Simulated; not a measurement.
A set of 12 reactions (group exchange), with CCSD(T)/CBS values in kJ/mol:

```csv
reaction,ΔE
`C=CC[Se]C=C` + `CC` → `C=C[Se]CC` + `C=CC`,-0.6
`B[SiH2][SiH](C)Cl` + `CCC(C)S` → `CCC(C)(C)S` + `B[SiH2][SiH2]Cl`,41.9
`N=[C](O)[Al]([NH2])[NH2]` + `OCS` → `[NH2][Al]([NH2])[OH]` + `N=C(O)CS`,-216.6
`COB(O)O` + SiH₄ → `OB(O)[SiH3]` + CH₃OH,161.0
`CB[SiH2][SiH2]Cl` + CH₃NH₂ → `CBCN` + `[SiH3][SiH2]Cl`,-11.2
`[AlH2][O][SiH2]Br` + `C#COC` → `C#CO[SiH2]Br` + `C[O][AlH2]`,51.6
`CB[SiH](O)S` + `CC(C)N` → `C[SiH](O)S` + `CBC(C)N`,-67.3
`[SiH3][CH2][AlH][Cl]` + `C=N` → `N=[CH][AlH][CH2][SiH3]` + HCl,181.6
`CNCN` + `BS[SiH3]` → `CBS[SiH3]` + `NCN`,-77.9
`[SiH3][SiH2]CS` + `CCSS` → `SC[SiH2]SS` + `CC[SiH3]`,-76.9
`BC(O)CC` + `C1=C[SiH2]O1` → `BC1=C[SiH2]O1` + `CCCO`,-14.2
`OCCCCl` + `C[SiH2]Cl` → `C[SiH](Cl)CCl` + `CCO`,-33.9
```

Computed with an electronic-structure code on PBE0-D4/def2-TZVP structures; ΔE is electronic, products minus reactants. CCSD(T)/CBS is the MP2 limit (def2-TZVPP, def2-QZVPP) plus CCSD(T) − MP2 in def2-TZVPP, frozen cores. This one scheme is used for every species. Functionals use def2-TZVPP. B3LYP here is the variant with VWN-RPA as its local correlation; programs differ in this. For Br, Se outer-core shells are correlated without core-valence functions, which leaves a few kJ/mol of doubt a bond. Scalar relativity is left out up to krypton. Each species was taken in one conformer, which may not be the lowest. Close contacts that the SMILES don't draw, and that count in the energies: Cl···B 2.25 Å in `B[SiH2][SiH](C)Cl`; Cl···B 2.28 Å in `B[SiH2][SiH2]Cl`; S···B 2.13 Å in `CB[SiH](O)S`; O···B 1.67 Å in `BC(O)CC`.

(1) Give the mean, mean absolute and largest difference (level minus CCSD(T)/CBS, kJ/mol) for: r2SCAN-D4, PBE0-D4, B2PLYP, PBE, r2SCAN, PBE0, B3LYP, HF/def2-TZVPP, MP2/def2-TZVPP, CCSD/def2-TZVPP, CCSD(T)/def2-TZVPP, HF/CBS(def2), MP2/CBS(def2), CCSD/CBS(def2). (An estimate is asked.)

The largest T1 diagnostic in the set is 0.014, for `BS[SiH3]` (customary mark 0.02).

CCSD(T)/CBS is a level of theory with its own doubt, and the functionals carry their triple-zeta basis error, so these figures describe this set and don't rank the functionals.

Answers

(1) The calculation gave: 
| level | mean | mean absolute | largest |
| --- | --- | --- | --- |
| r2SCAN-D4 | 2.6 | 3.8 | 8.1 |
| PBE0-D4 | 2.8 | 5.2 | 13.1 |
| B2PLYP | 0.5 | 2.4 | 5.7 |
| PBE | 4.0 | 9.9 | 22.4 |
| r2SCAN | 2.5 | 3.7 | 7.9 |
| PBE0 | 2.6 | 5.0 | 11.2 |
| B3LYP | 0.8 | 4.2 | 12.5 |
| HF/def2-TZVPP | -2.9 | 14.8 | -48.9 |
| MP2/def2-TZVPP | 0.1 | 3.7 | -9.1 |
| CCSD/def2-TZVPP | 0.0 | 2.1 | -6.6 |
| CCSD(T)/def2-TZVPP | 1.0 | 1.8 | 3.2 |
| HF/CBS(def2) | -3.2 | 15.2 | -50.2 |
| MP2/CBS(def2) | -0.9 | 3.7 | -11.6 |
| CCSD/CBS(def2) | -1.0 | 2.5 | -9.1 |

Wall-clock times of runs on species here (2 to 18 atoms): PBE0-D4/def2-TZVPP single point (48 runs), 0.2 to 8.5 s each on 2 to 4 threads, plus one NVIDIA H100 GPU for 3 of the runs; MP2/def2-QZVPP single point (41 runs), 4.6 to 50 s each on 2 to 4 threads, plus one NVIDIA H100 GPU for 3 of the runs; CCSD(T)/def2-QZVPP single point (7 runs), 0.95 s to 4.8 min each on 2 threads, plus one NVIDIA H100 GPU for 2 of the runs; PBE0-D4/def2-TZVP vibrational analysis (32 runs), 1.5 s to 5.2 min each on 2 to 4 threads. They ran on various AMD EPYC, Arm Neoverse and Intel Xeon processors (where recorded). Some hosts and some GPUs were shared with other jobs. The program was a development build.
